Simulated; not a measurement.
An input meant for Ru(C6H6)Cl2(py) (C11H11Cl2NRu) (charge 0, singlet).

```yaml
crystal:
  periodic: [false, false, false]
  atoms:
    - {symbol: Ru, position_ang: [0.687778, 0.938424, 0.332659]}
    - {symbol: C, position_ang: [-0.290956, -0.081553, 1.962177]}
    - {symbol: C, position_ang: [1.114978, -0.354820, 2.064276]}
    - {symbol: C, position_ang: [2.024900, 0.745428, 2.027076]}
    - {symbol: C, position_ang: [1.554682, 2.099718, 1.976282]}
    - {symbol: C, position_ang: [0.146599, 2.337933, 1.897895]}
    - {symbol: C, position_ang: [-0.794140, 1.259636, 1.931890]}
    - {symbol: H, position_ang: [-0.996079, -0.921863, 1.854259]}
    - {symbol: H, position_ang: [1.488803, -1.388811, 2.050352]}
    - {symbol: H, position_ang: [3.103267, 0.547572, 1.936789]}
    - {symbol: H, position_ang: [2.264925, 2.929906, 1.863757]}
    - {symbol: H, position_ang: [-0.214880, 3.359425, 1.708177]}
    - {symbol: H, position_ang: [-1.869983, 1.453649, 1.815754]}
    - {symbol: Cl, position_ang: [2.609807, 0.593171, -1.035559]}
    - {symbol: Cl, position_ang: [-0.031796, 2.610024, -1.206975]}
    - {symbol: N, position_ang: [-0.245073, -0.407195, -0.989183]}
    - {symbol: C, position_ang: [-1.483371, -0.148387, -1.468721]}
    - {symbol: C, position_ang: [-2.167811, -1.065106, -2.274008]}
    - {symbol: C, position_ang: [-1.551722, -2.280841, -2.602237]}
    - {symbol: C, position_ang: [-0.260023, -2.530192, -2.118124]}
    - {symbol: C, position_ang: [0.366413, -1.568413, -1.318346]}
    - {symbol: H, position_ang: [-1.889174, 0.843132, -1.217748]}
    - {symbol: H, position_ang: [-3.171958, -0.812184, -2.643264]}
    - {symbol: H, position_ang: [-2.067537, -3.019778, -3.234160]}
    - {symbol: H, position_ang: [0.274879, -3.459353, -2.361808]}
    - {symbol: H, position_ang: [1.397482, -1.679525, -0.951208]}
basis:
  gaussian: {orbitals: def2-TZVP, fitting: {mean_field: def2-universal-jkfit}, final_grid: {core_spheres: 5, valence_spheres: 4, degree: 11}, nuclear_model: gaussian}
hamiltonian: {xc: {name: HF}}
correlation: {method: mp2, frozen_orbitals: {Ru: 0}}
output: {forces: true}
```

```sh
$ dft run in.yaml --threads 2 --pin off --events-out ev --progress --plain --max-ram 32768MiB --backend cuda --devices 0, --max-vram 18GiB
```

Shortened log:

```
Functional definition: HF
  name "HF"
  cite "Fock, Z. Phys. 61, 126 (1930) doi:10.1007/BF01340294"
  parent pbe
  exchange = exact_x
  correlation = 0
Error: "frozen_orbitals" has no count for C
```

Task: What is wrong with this run?

Result: Frozen orbitals are typed for one element alone, and the program wants a count for each (the count typed has to fit that element's core, too). The program refused the input.

The run behind this (26 atoms in its input) lasted 2.4 s of wall time on one NVIDIA H100 GPU, with 2 threads of AMD EPYC 7R13. The host and GPU were shared, so the time is rough. The program was a development build.
